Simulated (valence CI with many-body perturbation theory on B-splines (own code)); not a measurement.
Results of a calculation; reference values are marked as such.
# Energy levels of U X

Method: valence CI with perturbative core correlation (CI+MBPT): five valence electrons over a frozen Dirac-Fock core [Xe] 4f14 5d10, radial functions for each j: 7 s, 7 p, 7 d, 7 f, 4 g, 2 h, with the one-electron correlation potential Σ1 (screened to all orders), the two-electron term Σ2, the three-electron term Σ3, Breit, model QED; selected single and double excitations, second order for the rest, scaled by the run's own slope (own B-spline code, finite nucleus).

No measured levels were compared; by estimate levels hold to about 250 cm⁻¹ or 0.2 % of their energy and the worst to 1 %, as in measured heavy ions of charge 2 to 7; those with d or f electrons hold less well. Among the levels kept, up to 1800 cm⁻¹ of a level comes from second order outside the variational space, and about a tenth of that is noise between levels of different J, which matters for small intervals.

Levels 136 to 180 of 233, with energies above the lowest level, (6s^2 6p1/2^2 6p3/2) J=3/2. "Leading %" is the weight of the configuration and term that name the level; weights of strongly mixed levels are sums over their largest components and can fall short, so below about 35 % the name and the second component can differ from the true leading terms, or belong to a minority configuration. In the jj column 3d3/2^4 stands for four electrons in 3d with j = 3/2.

```csv
No.,Configuration,Term,J,E (eV),Leading %,g,Leading jj
136,5f2 6s2 6p,2P°,3/2,45.703,43,1.204,5f7/2^2 6s^2 6p3/2 (43 %)
137,5f2 6s 6p2,6I,7/2,45.861,30,0.711,5f5/2^2 6s 6p1/2^2 (64 %)
138,6s2 6p2 6d,4D,3/2,45.941,25,1.151,6s^2 6p1/2 6p3/2 6d5/2 (48 %)
139,6s2 6p2 6d,2S,1/2,46.397,28,1.534,6s^2 6p1/2 6p3/2 6d5/2 (56 %)
140,6s2 6p2 6d,2F,7/2,46.456,38,1.021,6s^2 6p1/2 6p3/2 6d5/2 (66 %)
141,6s2 6p2 6d,2F,5/2,46.488,22,1.161,6s^2 6p1/2 6p3/2 6d5/2 (59 %)
142,5f2 6s 6p2,6I,9/2,46.647,25,0.975,5f5/2^2 6s 6p1/2^2 (53 %)
143,5f2 6s 6p2,6G,3/2,46.762,30,0.521,5f5/2^2 6s 6p1/2^2 (59 %)
144,6s2 6p2 6d,2D,3/2,47.164,27,1.038,6s^2 6p1/2 6p3/2 6d5/2 (56 %)
145,5f2 6s 6p2,6G,5/2,47.216,25,1.032,5f5/2^2 6s 6p1/2^2 (46 %)
146,5f 6s2 6p 6d,4I,9/2,47.627,37,0.878,5f5/2 6s^2 6p1/2 6d3/2 (79 %)
147,5f2 6s 6p2,4H,11/2,47.702,22,1.148,5f5/2 5f7/2 6s 6p1/2^2 (78 %)
148,6s 6p4,2D,5/2,47.795,30,1.180,6s 6p1/2 6p3/2^3 (33 %)
149,5f2 6s2 6p,2P°,3/2,47.924,90,1.321,5f7/2^2 6s^2 6p3/2 (73 %)
150,5f2 6s 6p2,4F,7/2,47.929,18,1.213,5f5/2 5f7/2 6s 6p1/2^2 (74 %)
151,5f2 6s 6p2,4F,9/2,48.248,19,1.205,5f5/2 5f7/2 6s 6p1/2^2 (54 %)
152,5f 6s2 6p 6d,4G,5/2,48.446,27,0.887,5f5/2 6s^2 6p1/2 6d3/2 (67 %)
153,5f3 6s2,4I°,9/2,48.656,88,0.746,5f5/2^3 6s^2 (72 %)
154,5f 6s 6p3,4G,7/2,48.657,19,1.021,5f5/2 6s 6p1/2 6p3/2^2 (44 %)
155,5f2 6s 6p2,4H,13/2,48.749,30,1.252,5f7/2^2 6s 6p1/2^2 (58 %)
156,5f 6s2 6p 6d,4H,7/2,48.829,13,0.919,5f5/2 6s^2 6p1/2 6d3/2 (43 %)
157,5f 6s 6p3,6F,5/2,48.832,20,1.093,5f5/2 6s 6p1/2 6p3/2^2 (53 %)
158,5f 6s 6p3,4F,3/2,48.873,25,0.845,5f5/2 6s 6p1/2 6p3/2^2 (68 %)
159,5f2 6s 6p2,6D,1/2,48.999,23,1.829,5f5/2^2 6s 6p1/2^2 (33 %)
160,5f2 6s 6p2,4H,7/2,49.205,14,0.988,5f5/2 5f7/2 6s 6p1/2^2 (41 %)
161,5f2 6s 6p2,6P,5/2,49.219,7,1.226,5f5/2^2 6s 6p1/2^2 (29 %)
162,5f 6s2 6p 6d,4I,9/2,49.239,8,1.069,5f7/2 6s^2 6p1/2 6d3/2 (32 %)
163,5f 6s 6p3,6F,9/2,49.261,28,1.184,5f5/2 6s 6p1/2 6p3/2^2 (39 %)
164,5f3 6s2,4I°,11/2,49.277,95,0.968,5f5/2^2 5f7/2 6s^2 (90 %)
165,5f 6s 6p3,6F,1/2,49.318,21,0.640,5f5/2 6s 6p1/2 6p3/2^2 (51 %)
166,5f2 6s 6p2,6D,3/2,49.365,17,1.498,5f5/2 5f7/2 6s 6p1/2^2 (54 %)
167,6s 6p4,2P,3/2,49.519,38,1.073,6s 6p1/2 6p3/2^3 (62 %)
168,6s 6p4,2P,1/2,49.601,27,1.372,6s 6p1/2 6p3/2^3 (41 %)
169,5f 6s2 6p 6d,4F,3/2,49.686,21,0.854,5f5/2 6s^2 6p1/2 6d3/2 (52 %)
170,5f 6s2 6p 6d,4I,11/2,49.731,30,1.072,5f7/2 6s^2 6p1/2 6d3/2 (45 %)
171,5f 6s 6p3,4F,9/2,49.783,17,1.133,5f7/2 6s 6p1/2 6p3/2^2 (29 %)
172,5f 6s 6p3,6F,11/2,49.810,26,1.187,5f7/2 6s 6p1/2 6p3/2^2 (51 %)
173,5f3 6s2,4I°,13/2,49.864,94,1.101,5f5/2 5f7/2^2 6s^2 (69 %)
174,5f 6s2 6p 6d,4G,7/2,49.970,9,1.112,5f7/2 6s^2 6p1/2 6d3/2 (35 %)
175,5f 6s2 6p 6d,4F,5/2,50.141,10,1.268,5f7/2 6s^2 6p1/2 6d3/2 (43 %)
176,5f3 6s2,4F°,3/2,50.247,81,0.486,5f5/2^3 6s^2 (58 %)
177,5f 6s2 6p 6d,4D,1/2,50.276,23,0.894,5f5/2 6s^2 6p1/2 6d3/2 (50 %)
178,5f 6s 6p3,4G,11/2,50.289,17,1.095,5f5/2 5f7/2 6s 6p1/2^2 (32 %)
179,5f 6s 6p3,4F,9/2,50.355,16,1.079,5f7/2 6s^2 6p1/2 6d3/2 (24 %)
180,5f2 6s 6p2,2F,5/2,50.369,17,1.087,5f5/2 5f7/2 6s 6p1/2^2 (53 %)
```

Where two levels of one J and parity lie close, their mixing, g and order are uncertain.

Timing: the run behind this took 28 min on one thread of Intel Xeon at 2.3 GHz. The host was shared with other jobs.
